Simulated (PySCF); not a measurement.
**$^{15}$N shieldings along a series**

GIAO PBE0/pcSseg-1 on GFN2-xTB geometries (PySCF 2.14, gas phase, non-relativistic):

| SMILES | IAO charge (e) of N | σ(N) (ppm) |
| --- | --- | --- |
| C=Cc1cnccc1O | -0.296 | -69.9 |
| CSc1cc(O)ccn1 | -0.329 | -46.3 |
| COc1cc(O)ccn1 | -0.357 | -17.8 |
| Oc1ccnc(Cl)c1 | -0.296 | -61.6 |
| C=CCOc1ccncc1 | -0.301 | -69.4 |
| O=COc1cc(O)ccn1 | -0.301 | -42.0 |
| Oc1ccncc1F | -0.287 | -72.5 |
| Cc1cc(O)ccn1 | -0.314 | -66.9 |
| O[SiH2]c1ccncc1 | -0.271 | -100.2 |

Question: Fit σ(N) as a line in the IAO charge of N. How well does it hold?

Answer: σ = -311.6 − 820.6 x, with x in e; correlation -0.89, rms deviation 10.1 ppm, largest 22.7 ppm at `O=COc1cc(O)ccn1`. A charge says how many electrons sit at the atom, not how easily they circulate, so such a line holds only within like compounds.

Question: A further member, `CC(=O)c1cnccc1O`, has x = -0.303. What does the line predict, and what does the calculation give?

Answer: The line gives -63.0 ppm; the calculation -62.0 ppm, a difference of 1.0 ppm, within the usual scatter of the fit.

Time and hardware: 10 timed runs behind this (PBE0/pcSseg-1 NMR shielding; inputs of 12 to 19 atoms) took 17 to 51 s of wall time each (median 29 s), on one thread of Arm Neoverse V1. The hosts were shared, so the times are rough.
